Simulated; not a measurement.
Ga3+, configuration [Ar] 3d10. All-electron calculation, scalar-relativistic Kohn-Sham, PBEsol, spin-unpolarised, spherical densities, point nucleus. Program: a radial shooting solver on a logarithmic mesh with Libxc functionals.

Normalised radial functions P(r) = r R(r), r in bohr:

| r | 2s | 3p | 3d |
|---|---|---|---|
| 0.005434 | 0.5122 | 0.0100 | 0.0001 |
| 0.006176 | 0.5662 | 0.0127 | 0.0001 |
| 0.007075 | 0.6275 | 0.0163 | 0.0001 |
| 0.008106 | 0.6921 | 0.0208 | 0.0002 |
| 0.009213 | 0.7554 | 0.0263 | 0.0003 |
| 0.01056 | 0.8238 | 0.0335 | 0.0004 |
| 0.01209 | 0.8920 | 0.0427 | 0.0006 |
| 0.01385 | 0.9573 | 0.0542 | 0.0009 |
| 0.01575 | 1.0136 | 0.0676 | 0.0013 |
| 0.01804 | 1.0642 | 0.0852 | 0.0019 |
| 0.02067 | 1.1006 | 0.1068 | 0.0027 |
| 0.02368 | 1.1174 | 0.1332 | 0.0040 |
| 0.02691 | 1.1095 | 0.1630 | 0.0056 |
| 0.03083 | 1.0695 | 0.2006 | 0.0082 |
| 0.03533 | 0.9899 | 0.2446 | 0.0117 |
| 0.04047 | 0.8640 | 0.2953 | 0.0167 |
| 0.046 | 0.6981 | 0.3488 | 0.0232 |
| 0.0527 | 0.4684 | 0.4109 | 0.0327 |
| 0.06038 | 0.1837 | 0.4765 | 0.0457 |
| 0.06862 | -0.1304 | 0.5387 | 0.0622 |
| 0.07862 | -0.5029 | 0.6007 | 0.0853 |
| 0.09007 | -0.8984 | 0.6526 | 0.1157 |
| 0.1032 | -1.2930 | 0.6866 | 0.1551 |
| 0.1173 | -1.6371 | 0.6941 | 0.2017 |
| 0.1344 | -1.9429 | 0.6670 | 0.2627 |
| 0.154 | -2.1566 | 0.5950 | 0.3365 |
| 0.1764 | -2.2535 | 0.4714 | 0.4231 |
| 0.2005 | -2.2266 | 0.3057 | 0.5154 |
| 0.2297 | -2.0755 | 0.0806 | 0.6222 |
| 0.2631 | -1.8185 | -0.1842 | 0.7336 |
| 0.2991 | -1.5119 | -0.4529 | 0.8371 |
| 0.3426 | -1.1595 | -0.7351 | 0.9383 |
| 0.3925 | -0.8226 | -0.9856 | 1.0223 |
| 0.4497 | -0.5355 | -1.1764 | 1.0805 |
| 0.5111 | -0.3277 | -1.2821 | 1.1061 |
| 0.5856 | -0.1755 | -1.3065 | 1.0992 |
| 0.6709 | -0.0836 | -1.2437 | 1.0577 |
| 0.7686 | -0.0349 | -1.1097 | 0.9857 |
| 0.8736 | -0.0134 | -0.9403 | 0.8959 |
| 1.001 | -0.0041 | -0.7404 | 0.7842 |
| 1.147 | -0.0011 | -0.5445 | 0.6631 |
| 1.314 | -0.0002 | -0.3720 | 0.5399 |
| 1.493 | 0.0000 | -0.2414 | 0.4280 |
| 1.711 | 0.0000 | -0.1398 | 0.3192 |
| 1.96 | 0.0000 | -0.0732 | 0.2252 |
| 2.228 | 0.0000 | -0.0359 | 0.1531 |
| 2.552 | 0.0000 | -0.0148 | 0.0945 |
| 2.924 | 0.0000 | -0.0053 | 0.0535 |
| 3.35 | 0.0000 | -0.0016 | 0.0273 |
| 3.807 | 0.0000 | -0.0004 | 0.0130 |
| 4.362 | 0.0000 | -0.0001 | 0.0052 |
| 4.997 | 0.0000 | 0.0000 | 0.0018 |
| 5.725 | 0.0000 | 0.0000 | 0.0005 |
| 6.507 | 0.0000 | 0.0000 | 0.0001 |
| 7.455 | 0.0000 | 0.0000 | 0.0000 |

2s: eigenvalue -1294.6 eV, 1 radial node at r = 0.0652 bohr, <r> = 0.218 bohr, 90 % of the charge inside 0.337 bohr. 3p: eigenvalue -132.29 eV, 1 radial node at r = 0.240 bohr, <r> = 0.679 bohr, 90 % of the charge inside 1.05 bohr. 3d: eigenvalue -52.458 eV, 0 radial nodes, <r> = 0.787 bohr, 90 % of the charge inside 1.34 bohr.

Timing: the calculation behind this took 0.1 s of wall time on one thread (processor not recorded).
